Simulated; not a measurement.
Calculated with an electronic-structure code (gas phase, PBE0-D4/def2-TZVP geometries, no zero-point term in ΔE). CBS: MP2 limit from def2 TZ/QZ plus the TZ coupled-cluster correction, frozen cores. This one scheme is used for every species. DFT in def2-TZVPP. B3LYP here is the variant with VWN-RPA as its local correlation; programs differ in this. For Se outer-core shells are correlated without core-valence functions, which leaves a few kJ/mol of doubt a bond. Scalar relativity is left out up to krypton. One conformer a species, not always the lowest.

Consider the formal exchange of groups at a C–Si bond: `[SiH3]C[SiH2][SeH]` + `BC` → `BCC[SiH3]` + `[SiH3][SeH]`.

Problem. Is it downhill or uphill in electronic energy at CCSD(T)/CBS, and by how much? (An estimate is asked.)

Solution. The program gave: Uphill: ΔE = +68.6 kJ/mol.

Problem. What do these levels give: PBE0-D4, B3LYP-D4, ωB97M-V, B2PLYP, PBE, PBE0, MP2/def2-TZVPP, CCSD(T)/def2-TZVPP, HF/def2-QZVPP, SCS-MP2/def2-QZVPP, HF/CBS(def2), CCSD/CBS(def2)? (Estimate.)

Solution. Computed: PBE0-D4 69.7, B3LYP-D4 70.1, ωB97M-V 70.9, B2PLYP 66.1, PBE 63.8, PBE0 66.2, MP2/def2-TZVPP 69.2, CCSD(T)/def2-TZVPP 66.4, HF/def2-QZVPP 65.1, SCS-MP2/def2-QZVPP 67.2, HF/CBS(def2) 65.0, CCSD/CBS(def2) 68.7 kJ/mol.

Largest T1 diagnostic among the species: 0.011.

The D4 term adds +6.1 kJ/mol with B3LYP and +3.5 kJ/mol with PBE0; it sums over pairs of atoms, weighted by their polarisabilities, and B3LYP, whose exchange is more repulsive, gets the larger term.

Wall-clock times of runs on species here (6 to 13 atoms): PBE0-D4/def2-TZVPP single point (4 runs), 1.3 to 2.8 s each; CCSD(T)/def2-TZVPP single point (4 runs), 7 s to 2 min each. They ran on 2 to 4 threads of Arm Neoverse V2 or Intel Xeon Platinum 8581C (where recorded). Some hosts were shared, and the program was a development build.
